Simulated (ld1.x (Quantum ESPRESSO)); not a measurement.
chromium (Cr): RRKJ pseudisation with PBE, scalar-relativistic reference atom.

ld1.x (Quantum ESPRESSO) 7.5 was run on this input:

```
&input
   title='Cr', zed=24., rel=1, dft='PBE', iswitch=3,
   config='[Ar] 3d5 4s0 4p0',
   nld=3, rlderiv=2.40, eminld=-8.0, emaxld=5.0, deld=0.04
 /
 &inputp
   pseudotype=2, tm=.false., rho0=0.005, lloc=0,
   nlcc=.false.,
   file_pseudopw='Cr.UPF', file_wfcaegen='ae.wfc', file_wfcncgen='nc.wfc', file_beta='beta', file_chi='chi'
 /
3
3P  2  1   6.00   0.00  1.05  1.05  0.0
3D  3  2   5.00   0.00  2.20  2.20  0.0
3S  1  0   2.00   0.00  1.45  1.45  0.0
 &test
   configts(1)='3s2 3p6 3d5 4s0 4p0'
 /
```

Command:

```bash
ld1.x < Cr.in > Cr.out
```

Output (shortened: banner, matrices, multipoles, cross overlaps and the repeated all-electron block are left out):

```
Program LD1 v.7.5
     --------------------------- All-electron run ----------------------------

     Cr
     scalar relativistic calculation

     atomic number is 24.00
     dft =PBE   lsd =0 sic =0 latt =0  beta=0.20 tr2=1.0E-14
     Exchange-correlation= PBE
                           (   1   4   3   4   0   0   0)
     mesh =1183 r(mesh) =  99.18097 a.u. xmin = -7.00 dx = 0.01250
     1 Ry =  13.60569312 eV, c = 137.03599908

     n l     nl                  e(Ry)          e(Ha)          e(eV)
     1 0     1S 1( 2.00)      -432.7609      -216.3804     -5888.0114
     2 0     2S 1( 2.00)       -49.5326       -24.7663      -673.9257
     2 1     2P 1( 6.00)       -41.7106       -20.8553      -567.5014
     3 0     3S 1( 2.00)        -5.9522        -2.9761       -80.9838
     3 1     3P 1( 6.00)        -3.8568        -1.9284       -52.4750
     3 2     3D 1( 5.00)        -0.7258        -0.3629        -9.8746
     4 0     4S 1( 0.00)        -0.7315        -0.3657        -9.9521
     4 1     4P 1( 0.00)        -0.4410        -0.2205        -6.0007

     final scf error:  7.4E-15 reached in  25 iterations

     Etot =   -2100.551196 Ry,   -1050.275598 Ha,  -28579.454958 eV

     Ekin =    2121.832365 Ry,    1060.916183 Ha,   28869.000022 eV
     Encl =   -5001.175200 Ry,   -2500.587600 Ha,  -68044.455025 eV
     Eh   =     875.774745 Ry,     437.887373 Ha,   11915.522427 eV
     Exc  =     -96.983106 Ry,     -48.491553 Ha,   -1319.522381 eV

     normalization and overlap integrals

     s(1S/1S) =  1.000000  <r> =   0.0636  <r2> =    0.0054  r(max) =   0.0417
     s(2S/2S) =  1.000000  <r> =   0.2931  <r2> =    0.1015  r(max) =   0.2428
     s(2P/2P) =  1.000000  <r> =   0.2598  <r2> =    0.0831  r(max) =   0.1988
     s(3S/3S) =  1.000000  <r> =   0.9033  <r2> =    0.9430  r(max) =   0.7764
     s(3P/3P) =  1.000000  <r> =   0.9680  <r2> =    1.1079  r(max) =   0.7961
     s(3D/3D) =  1.000000  <r> =   1.4164  <r2> =    2.7368  r(max) =   0.8474
     s(4S/4S) =  1.000000  <r> =   3.0719  <r2> =   10.8058  r(max) =   2.5778
     s(4P/4P) =  1.000000  <r> =   3.9314  <r2> =   17.7867  r(max) =   3.2689

     ------------------------ End of All-electron run ------------------------

     --------------------- Generating NC pseudopotential ---------------------

      Generating local pot.: lloc=0, matching radius rcloc =   1.4500

      Wfc   3P  rcut= 1.048  Estimated cut-off energy=      161.48 Ry
      This function has    0 nodes for 0 < r <    1.048

      Wfc   3D  rcut= 2.219  Estimated cut-off energy=       47.73 Ry
      This function has    0 nodes for 0 < r <    2.219

     ------------------- End of pseudopotential generation -------------------

     Computing logarithmic derivative in   2.40660
     Computing logarithmic derivative in   2.40660
     Computing the partial wave expansion
       no projector for channel:   0
     R is outside the sphere for l=    1 j= 0.00
     R is outside the sphere for l=    2 j= 0.00

     ---------------------- Testing the pseudopotential ----------------------

     Cr
     scalar relativistic calculation

     atomic number is 24.00   valence charge is 14.00
     dft =PBE   lsd =0 sic =0 latt =0  beta=0.20 tr2=1.0E-14
     mesh =1183 r(mesh) =  99.18097 xmin = -7.00 dx = 0.01250

     n l     nl             e AE (Ry)        e PS (Ry)    De AE-PS (Ry)
     1 0     3S   1( 2.00)       -5.95220       -5.95220       -0.00000
     2 1     3P   1( 6.00)       -3.85684       -3.85684        0.00000
     3 2     3D   1( 5.00)       -0.72577       -0.72577        0.00000
     2 0     4S   1( 0.00)       -0.73147       -0.78736        0.05590  !
     3 1     4P   1( 0.00)       -0.44104       -0.44995        0.00891  !

     eps = 3.1E-15  iter = 26

     Etot =   -2100.551196 Ry,   -1050.275598 Ha,  -28579.454958 eV
     Etotps =  -165.903711 Ry,     -82.951856 Ha,   -2257.234985 eV

     Ekin =      70.002674 Ry,      35.001337 Ha,     952.434906 eV
     Encl =    -332.840027 Ry,    -166.420013 Ha,   -4528.519263 eV
     Ehrt =     132.815911 Ry,      66.407956 Ha,    1807.052528 eV
     Ecxc =     -18.554843 Ry,      -9.277422 Ha,    -252.451503 eV
     Epseu=     -17.327427 Ry,      -8.663713 Ha,    -235.751654 eV

     ---------------------- End of pseudopotential test ----------------------
```

Generation and configuration tests took about 1.6 s on one core of a shared server CPU.

Transferability test of the new file with ld1.x, input:

```
&input
   title='Cr', zed=24., rel=1, dft='PBE', iswitch=2,
   config='[Ar] 3d5 4s0 4p0'
 /
 &test
   file_pseudo='Cr.UPF', nconf=8,
   configts(1)='3s2 3p6 3d5 4s0 4p0',
   configts(2)='3s2 3p6 3d5 4s1 4p0',
   configts(3)='3s2 3p6 3d4 4s0 4p0',
   configts(4)='3s2 3p6 3d3 4s0 4p0',
   configts(5)='3s2 3p6 3d6 4s0 4p0',
   configts(6)='3s2 3p6 3d5 4s0.5 4p0',
   configts(7)='3s2 3p6 3d5 4s0 4p1',
   configts(8)='3s2 3p6 3d2 4s0 4p0'
 /
```

```bash
ld1.x < Cr.test.in > Cr.test.out
```

Pseudopotential blocks of its output, shortened (energy terms left out; the distinct warnings before each block abridged to one line each):

```
     ---------------------- Testing the pseudopotential ----------------------

     n l     nl             e AE (Ry)        e PS (Ry)    De AE-PS (Ry)
     1 0     3S   1( 2.00)       -5.95220       -5.95220       -0.00000
     2 1     3P   1( 6.00)       -3.85684       -3.85684        0.00000
     3 2     3D   1( 5.00)       -0.72577       -0.72577        0.00000
     2 0     4S   1( 0.00)       -0.73147       -0.78736        0.05590  !
     3 1     4P   1( 0.00)       -0.44104       -0.44995        0.00891  !

     eps = 9.0E-15  iter = 20

     Etot =   -2100.551196 Ry,   -1050.275598 Ha,  -28579.454958 eV
     Etotps =  -165.903710 Ry,     -82.951855 Ha,   -2257.234972 eV

     ---------------------- End of pseudopotential test ----------------------

          ---------------------- Testing the pseudopotential ----------------------

     n l     nl             e AE (Ry)        e PS (Ry)    De AE-PS (Ry)
     1 0     3S   1( 2.00)       -5.43824       -5.40869       -0.02955  !
     2 1     3P   1( 6.00)       -3.33999       -3.31309       -0.02690  !
     3 2     3D   1( 5.00)       -0.21409       -0.19102       -0.02307  !
     2 0     4S   1( 1.00)       -0.29450       -0.32619        0.03168  !
     3 1     4P   1( 0.00)       -0.07265       -0.06972       -0.00293

     eps = 4.3E-16  iter = 27

     Etot =   -2101.058399 Ry,   -1050.529200 Ha,  -28586.355814 eV
     Etotps =  -166.453740 Ry,     -83.226870 Ha,   -2264.718502 eV
     dEtot_ae =      -0.507204 Ry
     dEtot_ps =      -0.550029 Ry,   Delta E=       0.042826 Ry

     ---------------------- End of pseudopotential test ----------------------

          ---------------------- Testing the pseudopotential ----------------------

     n l     nl             e AE (Ry)        e PS (Ry)    De AE-PS (Ry)
     1 0     3S   1( 2.00)       -6.99316       -6.98734       -0.00583  !
     2 1     3P   1( 6.00)       -4.88474       -4.88185       -0.00289
     3 2     3D   1( 4.00)       -1.67988       -1.66436       -0.01552  !
     2 0     4S   1( 0.00)       -1.37009       -1.46749        0.09740  !
     3 1     4P   1( 0.00)       -0.98872       -1.01377        0.02505  !

     eps = 3.0E-15  iter = 15

     Etot =   -2099.371357 Ry,   -1049.685678 Ha,  -28563.402430 eV
     Etotps =  -164.728468 Ry,     -82.364234 Ha,   -2241.244990 eV
     dEtot_ae =       1.179839 Ry
     dEtot_ps =       1.175242 Ry,   Delta E=       0.004597 Ry

     ---------------------- End of pseudopotential test ----------------------

          Warning: n=3, l=2 expected 0 nodes, found 1
     ---------------------- Testing the pseudopotential ----------------------

     n l     nl             e AE (Ry)        e PS (Ry)    De AE-PS (Ry)
     1 0     3S   1( 2.00)       -8.28423       -8.22970       -0.05453  !
     2 1     3P   1( 6.00)       -6.15492       -6.10884       -0.04609  !
     3 2     3D   1( 3.00)       -2.87533       -2.78755       -0.08778  !
     2 0     4S   1( 0.00)       -2.13084       -2.28090        0.15007  !
     3 1     4P   1( 0.00)       -1.66504       -1.71145        0.04640  !

     eps = 4.3E-15  iter = 15

     Etot =   -2097.111372 Ry,   -1048.555686 Ha,  -28532.653769 eV
     Etotps =  -162.514114 Ry,     -81.257057 Ha,   -2211.117163 eV
     dEtot_ae =       3.439824 Ry
     dEtot_ps =       3.389596 Ry,   Delta E=       0.050227 Ry

     ---------------------- End of pseudopotential test ----------------------

          ---------------------- Testing the pseudopotential ----------------------

     n l     nl             e AE (Ry)        e PS (Ry)    De AE-PS (Ry)
     1 0     3S   1( 2.00)       -5.27528       -5.27359       -0.00169
     2 1     3P   1( 6.00)       -3.18328       -3.18091       -0.00237
     3 2     3D   1( 6.00)       -0.09794       -0.09750       -0.00044
     2 0     4S   1( 0.00)       -0.26129       -0.29642        0.03513  !
     3 1     4P   1( 0.00)       -0.06238       -0.06537        0.00298

     eps = 9.8E-15  iter = 36

     Etot =   -2100.931120 Ry,   -1050.465560 Ha,  -28584.624093 eV
     Etotps =  -166.283036 Ry,     -83.141518 Ha,   -2262.395964 eV
     dEtot_ae =      -0.379924 Ry
     dEtot_ps =      -0.379326 Ry,   Delta E=      -0.000598 Ry

     ---------------------- End of pseudopotential test ----------------------

          ---------------------- Testing the pseudopotential ----------------------

     n l     nl             e AE (Ry)        e PS (Ry)    De AE-PS (Ry)
     1 0     3S   1( 2.00)       -5.67991       -5.66202       -0.01789  !
     2 1     3P   1( 6.00)       -3.58319       -3.56680       -0.01639  !
     3 2     3D   1( 5.00)       -0.45608       -0.44233       -0.01375  !
     2 0     4S   1( 0.50)       -0.50443       -0.54671        0.04227  !
     3 1     4P   1( 0.00)       -0.24687       -0.24849        0.00162

     eps = 7.1E-15  iter = 24

     Etot =   -2100.859459 Ry,   -1050.429729 Ha,  -28583.649091 eV
     Etotps =  -166.236403 Ry,     -83.118201 Ha,   -2261.761484 eV
     dEtot_ae =      -0.308263 Ry
     dEtot_ps =      -0.332693 Ry,   Delta E=       0.024429 Ry

     ---------------------- End of pseudopotential test ----------------------

          ---------------------- Testing the pseudopotential ----------------------

     n l     nl             e AE (Ry)        e PS (Ry)    De AE-PS (Ry)
     1 0     3S   1( 2.00)       -5.54083       -5.53234       -0.00849  !
     2 1     3P   1( 6.00)       -3.44382       -3.43639       -0.00742  !
     3 2     3D   1( 5.00)       -0.31390       -0.30600       -0.00790  !
     2 0     4S   1( 0.00)       -0.36372       -0.40636        0.04264  !
     3 1     4P   1( 1.00)       -0.12692       -0.12897        0.00205

     eps = 8.7E-15  iter = 22

     Etot =   -2100.829013 Ry,   -1050.414507 Ha,  -28583.234856 eV
     Etotps =  -166.186743 Ry,     -83.093371 Ha,   -2261.085826 eV
     dEtot_ae =      -0.277817 Ry
     dEtot_ps =      -0.283033 Ry,   Delta E=       0.005215 Ry

     ---------------------- End of pseudopotential test ----------------------

          ---------------------- Testing the pseudopotential ----------------------

     n l     nl             e AE (Ry)        e PS (Ry)    De AE-PS (Ry)
     1 0     3S   1( 2.00)       -9.75943       -9.59593       -0.16350  !
     2 1     3P   1( 6.00)       -7.60492       -7.45699       -0.14792  !
     3 2     3D   1( 2.00)       -4.26285       -4.02160       -0.24125  !
     2 0     4S   1( 0.00)       -2.99021       -3.19448        0.20426  !
     3 1     4P   1( 0.00)       -2.44832       -2.51269        0.06437  !

     eps = 4.5E-15  iter = 21

     Etot =   -2093.556959 Ry,   -1046.778479 Ha,  -28484.293517 eV
     Etotps =  -159.116791 Ry,     -79.558396 Ha,   -2164.894233 eV
     dEtot_ae =       6.994237 Ry
     dEtot_ps =       6.786919 Ry,   Delta E=       0.207318 Ry

     ---------------------- End of pseudopotential test ----------------------
```
